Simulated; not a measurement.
Values are calculated unless marked as measured or tabulated.
Species: neutral francium. Configuration: [Rn] 7d1 (not the ground configuration).

Level of theory: Dirac Kohn-Sham, PBEsol, spin-unpolarised, spherical densities, finite nucleus; open shells fill j = l - 1/2 first; Fermi nuclear charge, rms radius 5.6951 fm (a radial shooting solver on a logarithmic mesh with Libxc functionals).

Energy parts (eV):
part                       energy
total                  -661565.28
kinetic                 787483.86
electron-nucleus      -1688078.13
Hartree                 250635.02
exchange-correlation    -11606.04

Orbitals (lengths in bohr, moments of r in powers of bohr; <r^-3> diverges for s and p1/2; r(max) is where P^2 peaks; r(90%) holds 90 % of the orbital's charge):
orbital,occ.,eigenvalue (eV),r(90%),r(max),<r^-3>,<r^4>
1s1/2,2,-101070.4,0.0273,0.008957,-,2.630e-07
2s1/2,2,-18475.61,0.0969,0.05279,-,0.00003668
2p1/2,2,-17796.12,0.0843,0.03816,-,0.00002127
2p3/2,4,-14888.90,0.0970,0.04647,28860,0.00003696
3s1/2,2,-4558.628,0.236,0.1487,-,0.001312
3p1/2,2,-4247.333,0.228,0.1380,-,0.001123
3p3/2,4,-3587.748,0.251,0.1546,6987,0.001682
3d3/2,4,-3079.550,0.226,0.1195,1236,0.001082
3d5/2,6,-2942.034,0.233,0.1239,980.5,0.001218
4s1/2,2,-1104.404,0.502,0.3323,-,0.02761
4p1/2,2,-966.1853,0.507,0.3288,-,0.02855
4p3/2,4,-799.2319,0.557,0.3618,1781,0.04162
4d3/2,4,-574.8522,0.572,0.3509,291.1,0.04561
4d5/2,6,-543.7803,0.588,0.3607,225.1,0.05081
4f5/2,6,-250.3507,0.618,0.3120,52.92,0.06267
4f7/2,8,-242.7304,0.626,0.3164,49.85,0.06621
5s1/2,2,-223.5246,1.06,0.7051,-,0.5630
5p1/2,2,-172.6509,1.13,0.7310,-,0.7092
5p3/2,4,-136.7883,1.25,0.8044,379.6,1.060
5d3/2,4,-63.2334,1.50,0.8935,47.55,2.188
5d5/2,6,-58.2596,1.55,0.9197,36.13,2.498
6s1/2,2,-31.2950,2.53,1.582,-,17.94
6p1/2,2,-18.5948,2.98,1.777,-,34.29
6p3/2,4,-13.9654,3.40,2.005,46.77,57.87
7d3/2,1,-0.6656,20.0,13.92,0.1886,71060
7d5/2,0,-0.6442,20.2,14.21,0.1718,74640

The highest occupied level is 7d3/2 at -0.666 eV. The electron density at the nucleus is 4.081e+06 e/bohr^3. Summed over all electrons, <r^2> = 293.6 bohr^2, which gives a Langevin (diamagnetic) susceptibility term of -233 x 10^-6 cm^3/mol.

The calculation behind this needed 0.27 s of wall time on one thread (processor not recorded).
